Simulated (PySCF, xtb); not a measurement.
B(Cl)2(Me)(OH2) (CH₅BCl₂O), SMILES CB(Cl)Cl.O (of its parts, which are bonded in the computed structure), neutral, multiplicity 1.

GFN2-xTB (xtb 6.7.1) at its own geometry gives an orbital gap of 8.17 eV and a dipole moment of 4.12 D.

The structure is a stationary point at B3LYP-D3(BJ)/def2-SVP. The structure was generated by enumeration; whether it is a known compound was not checked.

Question: What does r2SCAN/def2-TZVP (PySCF) give? (An estimate is asked for; the answer gives what the named calculation found.)

Answer: gap 6.83 eV (levels -7.27 and -0.44 eV), dipole 3.76 D.
